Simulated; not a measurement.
Results of a calculation; reference values are marked as such.
Question: The mean radii <r> (bohr) of the occupied orbitals of an atom or ion are listed with their occupations. Code: a radial shooting solver on a logarithmic mesh with Libxc functionals. Model: non-relativistic Kohn-Sham, PBE, spin-polarised, spherical densities, point nucleus.

| orbital | occ. | <r> |
|---|---|---|
| 1s up | 1 | 0.01527 |
| 1s down | 1 | 0.01527 |
| 2s up | 1 | 0.06372 |
| 2s down | 1 | 0.06372 |
| 2p up | 3 | 0.05368 |
| 2p down | 3 | 0.05368 |
| 3s up | 1 | 0.1577 |
| 3s down | 1 | 0.1577 |
| 3p up | 3 | 0.1493 |
| 3p down | 3 | 0.1493 |
| 3d up | 5 | 0.1290 |
| 3d down | 5 | 0.1289 |
| 4s up | 1 | 0.3321 |
| 4s down | 1 | 0.3321 |
| 4p up | 3 | 0.3303 |
| 4p down | 3 | 0.3303 |
| 4d up | 5 | 0.3238 |
| 4d down | 5 | 0.3238 |
| 4f up | 7 | 0.3056 |
| 4f down | 7 | 0.3056 |
| 5s up | 1 | 0.6731 |
| 5s down | 1 | 0.6727 |
| 5p up | 3 | 0.6975 |
| 5p down | 3 | 0.6971 |
| 5d up | 5 | 0.7634 |
| 5d down | 5 | 0.7630 |
| 6s up | 1 | 1.571 |
| 6s down | 1 | 1.579 |
| 6p up | 3 | 1.814 |
| 6p down | 3 | 1.823 |
| 5f up | 7 | 1.095 |
| 5f down | 5 | 1.106 |
| 7s up | 1 | 5.339 |

Name the element and its charge. Open shells, if any, are filled with parallel spins first.

Answer: Z = 99, einsteinium, charge 0: Es in [Rn] 5f12 7s1. The 1s radius gives Z: for a bare nucleus <r> = 1.5/Z, 0.01515 bohr for Z = 99, and screening makes it slightly larger (0.01527 here). The occupations add up to 99, and the charge is Z minus that.

The run behind this needed 0.4 s (wall time) on one thread (processor not recorded).
